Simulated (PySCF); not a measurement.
CH5Si, charge +1, singlet, geometry from GFN2-xTB (a state made from the parent by changing its charge). Base run: PBE0/6-311G** (PySCF).

Here is a job for PySCF.
```python
from pyscf import gto, scf, dft

mol = gto.M(
    atom='''
C    -1.194763   -0.177288   -0.004768
Si    0.651730    0.095631    0.001613
H    -1.691423    0.430233   -0.767997
H    -1.453261   -1.224363   -0.198556
H    -1.643892    0.094632    0.955005
H     1.230790    1.433406    0.036333
H     1.602142   -1.009007   -0.018754
''',
    basis='6-311g**',
    charge=1,
    spin=0,
    verbose=5,
)

mf = dft.RKS(mol)
mf.xc = 'pbe0'
mf.kernel()
mf.analyze()
```

The base run was repeated with changes; each row names its change, and settings that it needs were set with it.

```
change                             ΔE vs base (mEh)  fitting functions
---------------------------------  ----------------  -----------------
base                                          0.000                  -
auxbasis = even-tempered beta=2.0            -0.001                463
auxbasis = even-tempered beta=1.6             0.000                693
auxbasis = cc-pvqz-jkfit                     -0.004                509
auxbasis = even-tempered beta=3.0            -0.541                309
auxbasis = def2-universal-jfit                448.5                155
auxbasis = cc-pvtz-jkfit                     -0.018                350
auxbasis = cc-pvdz-jkfit                     -0.040                297
auxbasis = autoaux                           -0.006                469
auxbasis = cc-pvtz-ri                        -9.418                353
```

A fitting set is made for a task (jfit for Coulomb, jkfit for Coulomb and exchange, ri for correlation) and for a family of orbital bases.
